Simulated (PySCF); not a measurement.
## A series of derivatives of CC(Cl)C=CO[SiH3]

Parent skeleton `[CH3:1][CH:2]([Cl:3])[CH:4]=[CH:5][O:6][SiH3:7]`; one hydrogen on atom 4 is replaced by X. Hydrogens on one atom are averaged.

Relativity neglected, gas phase, fast rotation and ring inversion assumed for equivalent nuclei, single conformer. PBE0/pcSseg-1 with gauge-including orbitals; coordinates at the GFN2-xTB level; PySCF.

Chemical shifts δ = σref − σ; ¹³C (σ = 186.93 ppm) and ²⁹Si (σ = 349.16 ppm) and ¹H (σ = 31.72 ppm) vs TMS; ³⁵Cl (σ = 949.78 ppm) vs HCl; H2O for ¹⁷O (σ = 336.08 ppm), all at this level.

(1) Give δ (ppm) for X = CHCl2, COCH3, OSiH3.

(2) Which position responds most, and to which substituents?

Results:

(1) 
| X | SMILES | C1 | C2 | Cl3 | C4 | C5 | O6 | Si7 | H(C1) | H(C2) |
| --- | --- | --- | --- | --- | --- | --- | --- | --- | --- | --- |
| CHCl2 | C[C@H](Cl)/C(=C\O[SiH3])C(Cl)Cl | 27.9 | 57.3 | 182.2 | 136.1 | 153.9 | 98.5 | -30.6 | 1.58 | 5.47 |
| COCH3 | CC(=O)/C(=C/O[SiH3])[C@@H](C)Cl | 24.8 | 54.5 | 179.7 | 137.2 | 163.8 | 126.4 | -32.0 | 1.63 | 5.54 |
| OSiH3 | C[C@H](Cl)/C(=C/O[SiH3])O[SiH3] | 22.8 | 61.2 | 222.2 | 142.9 | 134.5 | 72.7 | -36.9 | 1.69 | 4.57 |

(2) O6: from 72.7 ppm with OSiH3 to 126.4 ppm with COCH3.

Experimental scales use liquid or dissolved standards, which lie at an offset from isolated H2O (liquid H2O: subtract about 36 ppm).

Run times: 3 timed runs behind this (PBE0/pcSseg-1 NMR shielding; inputs of 19 to 21 atoms) took 2.8 min of wall time each, on one thread of Intel Xeon at 2.5 GHz. The hosts were shared with other jobs.
